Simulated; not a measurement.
Cost and result for the atomization energy of C₆H₁₄FIn (`C[CH](C)[In]([F])[CH](C)C`) (22 atoms, 21 bonds).

```tsv
atom	x (Å)	y (Å)	z (Å)
C1	0.5641	1.7117	2.5226
C2	-0.0826	1.7293	1.1442
C3	-1.5474	2.1382	1.2217
In4	0.0513	-0.2501	0.2767
F5	-0.9519	-1.3853	1.5745
C6	0.7149	-1.6154	-1.2669
C7	1.2123	-0.9309	-2.5303
C8	-0.3838	-2.6306	-1.5490
H9	0.4537	2.6900	3.0080
H10	0.0934	0.9710	3.1746
H11	1.6343	1.4901	2.4828
H12	0.4579	2.4221	0.4933
H13	-2.0127	2.2267	0.2359
H14	-2.1318	1.4207	1.8042
H15	-1.6454	3.1139	1.7148
H16	1.5545	-2.1342	-0.7891
H17	0.4171	-0.3667	-3.0269
H18	1.5732	-1.6724	-3.2542
H19	2.0350	-0.2378	-2.3365
H20	-1.2451	-2.1666	-2.0398
H21	-0.7433	-3.1097	-0.6364
H22	-0.0177	-3.4141	-2.2243
```

Charge 0, multiplicity 1. Correlated methods include outer-core shells of In, which these sets cover unevenly. In: def2 effective core potential. The structure was optimised at the PBE0-D4/def2-TZVP level. It is one conformer, not always the lowest. Program: an electronic-structure code. All runs use 4 threads of an AMD EPYC 7R13 on a shared host and a share of an NVIDIA H100 80 GB. Times are those of one run each, without the atoms' runs, and a repeat can differ threefold. Electronic energies, without spin–orbit coupling; frozen cores. CCSD(T)/CBS adds CCSD(T) − MP2 in def2-TZVPP to the MP2 limit, and its time is that of the two runs behind it. T1 = 0.013. With those shells the extrapolation isn't a true limit. B3LYP takes the VWN-RPA correlation (the form of Gaussian; ORCA's B3LYP/G). HSE06 is the plane-wave form, built on full-range PBE exchange.

CCSD(T)/CBS is a level of theory with its own doubt, some kJ/mol a heavy atom from the limit and from the frozen cores, so smaller differences don't rank the functionals.

```
                             level  functions  wall time
               BHLYP-D4/def2-TZVPP        463      2.5 s
                PBE0-D4/def2-TZVPP        463      2.9 s
           CAM-B3LYP-D4/def2-TZVPP        463      2.9 s
                  CCSD(T)/def2-SVP        194      2.9 s
              revPBE-D4/def2-TZVPP        463      3.2 s
                BLYP-D4/def2-TZVPP        463      3.6 s
                 B2PLYP/def2-TZVPP        463      4.4 s
r2SCAN-D4/def2-TZVPP (with forces)        463      4.9 s
               HSE06-D4/def2-TZVPP        463      5.5 s
 B3LYP-D4/def2-TZVPP (with forces)        463        6 s
                    MP2/def2-QZVPP        901        7 s
                CCSD(T)/def2-TZVPP        463       31 s
                 CCSD(T)/CBS(def2)          –       38 s
```

Question: What atomization energy does each give, and how far from CCSD(T)/CBS? (Best estimate.)

Answer: The calculation gave: 
| level | atomization (kcal/mol) | difference from CCSD(T)/CBS | per bond |
| --- | --- | --- | --- |
| BHLYP-D4/def2-TZVPP | 1944.1 | -53.5 | -2.5 |
| PBE0-D4/def2-TZVPP | 2001.2 | 3.6 | 0.2 |
| CAM-B3LYP-D4/def2-TZVPP | 1999.4 | 1.8 | 0.1 |
| CCSD(T)/def2-SVP | 1912.2 | -85.4 | -4.1 |
| revPBE-D4/def2-TZVPP | 1982.3 | -15.3 | -0.7 |
| BLYP-D4/def2-TZVPP | 1979.9 | -17.7 | -0.8 |
| B2PLYP/def2-TZVPP | 1971.0 | -26.6 | -1.3 |
| r2SCAN-D4/def2-TZVPP (with forces) | 1997.7 | 0.1 | 0.0 |
| HSE06-D4/def2-TZVPP | 2002.3 | 4.7 | 0.2 |
| B3LYP-D4/def2-TZVPP (with forces) | 1989.4 | -8.2 | -0.4 |
| MP2/def2-QZVPP | 2000.6 | 3.0 | 0.1 |
| CCSD(T)/def2-TZVPP | 1952.9 | -44.7 | -2.1 |
| CCSD(T)/CBS(def2) | 1997.6 | 0.0 | 0.0 |

The D4 term adds +18.0 kcal/mol with B3LYP and +9.6 kcal/mol with PBE0; it sums over pairs of atoms, weighted by their polarisabilities, and B3LYP, whose exchange is more repulsive, gets the larger term. From r2SCAN to r2SCAN0 (25 % exact exchange), in def2-TZVPP and without D4, the atomization energy moves by −21.6 kcal/mol: exact exchange takes away binding that semilocal exchange gives to molecules. At CCSD(T), def2-SVP lies −85.3 kcal/mol from the extrapolated value and def2-TZVPP −44.6 kcal/mol: correlation converges slowly with the basis, and small sets miss more of it in the bonded molecule than in its fragments.

Spin–orbit coupling would lower the free In atoms strongly, and the atomization energy with them, by more than many differences here.
